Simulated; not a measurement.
`C=C[Si](C)(F)Cl` + `O=C=[N][Ge]([F])([F])[F]` → `C[Si](F)(Cl)N=C=O` + `C=[CH][Ge]([F])([F])[F]`  (redistribution)

Program: an electronic-structure code. Geometries: PBE0-D4/def2-TZVP. ΔE: electronic, gas phase. CBS: MP2 limit from def2 TZ/QZ plus the TZ coupled-cluster correction, frozen cores. Functionals use def2-TZVPP. B3LYP here is the variant with VWN-RPA as its local correlation; programs differ in this. For Ge outer-core shells are correlated without core-valence functions, which leaves a few kJ/mol of doubt a bond. Scalar relativity is left out up to krypton. Each species was taken in one conformer, which may not be the lowest.

`C=C[Si](C)(F)Cl`:

Cartesian coordinates in Å:
```
C 0.857 -0.200 1.735
C -0.295 0.340 1.350
Si -0.851 0.352 -0.408
C 0.311 -0.462 -1.587
F -2.274 -0.368 -0.500
Cl -1.173 2.297 -0.983
H 1.538 -0.670 1.030
H 1.179 -0.198 2.773
H -0.933 0.801 2.102
H 0.457 -1.513 -1.324
H -0.098 -0.416 -2.598
H 1.282 0.038 -1.591
```

`O=C=[N][Ge]([F])([F])[F]`:

```xyz
7

O    -1.290    1.915    1.831
C    -0.775    1.388    0.941
N    -0.240    0.918   -0.036
Ge    0.407   -0.656   -0.544
F     1.022   -0.520   -2.116
F    -0.789   -1.863   -0.546
F     1.665   -1.181    0.471
```

`C[Si](F)(Cl)N=C=O`:

```xyz
10

C     1.229   -0.724   -0.792
Si    0.345    0.238    0.493
F     0.733   -0.291    1.937
Cl    0.844    2.214    0.427
N    -1.335    0.080    0.333
C    -2.468    0.466    0.377
O    -3.581    0.792    0.399
H     2.309   -0.639   -0.660
H     0.951   -1.779   -0.727
H     0.972   -0.358   -1.788
```

`C=[CH][Ge]([F])([F])[F]`:

Z-matrix (Å, degrees):
```
Ge
C 1 1.904
F 1 1.712 2 114.2
F 1 1.714 2 111.0 3 119.9
F 1 1.712 2 114.2 3 -120.2
C 2 1.327 1 120.3 3 -119.8
H 2 1.085 1 118.2 3 60.2
H 6 1.085 2 122.2 1 0.0
H 6 1.086 2 121.1 1 -180.0
```

```csv
level,ΔE (kJ/mol),difference from CCSD(T)/CBS
PBE-D4,-66.9,0.6
PBE0-D4,-66.0,1.5
B3LYP-D4,-69.9,-2.4
ωB97X-V,-65.0,2.5
ωB97M-V,-67.0,0.5
B2PLYP,-67.8,-0.3
PBE,-68.0,-0.5
r2SCAN,-67.5,0.0
B3LYP,-71.6,-4.1
HF/def2-TZVPP,-63.6,3.9
SCS-MP2/def2-TZVPP,-61.9,5.6
HF/def2-QZVPP,-63.0,4.5
MP2/def2-QZVPP,-65.9,1.6
SCS-MP2/def2-QZVPP,-64.5,3.0
HF/CBS(def2),-62.9,4.6
CCSD/CBS(def2),-68.3,-0.8
CCSD(T)/CBS,-67.5,0
```

Largest T1 diagnostic among the species: 0.014.

CCSD(T)/CBS has its own doubt, a few kJ/mol and more with outer-core shells, so smaller differences from it don't rank the levels.

Wall times of runs on species here (7 to 12 atoms): PBE-D4/def2-TZVPP single point (4 runs), 1.6 to 6.5 s each on 2 to 4 threads, plus one NVIDIA H100 GPU for 2 of the runs; B97M-V/def2-TZVPP single point (3 runs), 3.8 to 8 s each on 2 to 4 threads, plus one NVIDIA H100 GPU for one of the runs; MP2/def2-QZVPP single point (4 runs), 4.8 to 20 s each on 2 to 4 threads, plus one NVIDIA H100 GPU for 2 of the runs; PBE0-D4/def2-TZVP vibrational analysis (3 runs), 1.7 to 2.5 min each on 2 to 4 threads, plus one NVIDIA H100 GPU for one of the runs. They ran on AMD EPYC 7R13 or Intel Xeon Platinum 8488C. The hosts and some GPUs were shared, so the times are rough. The program was a development build.
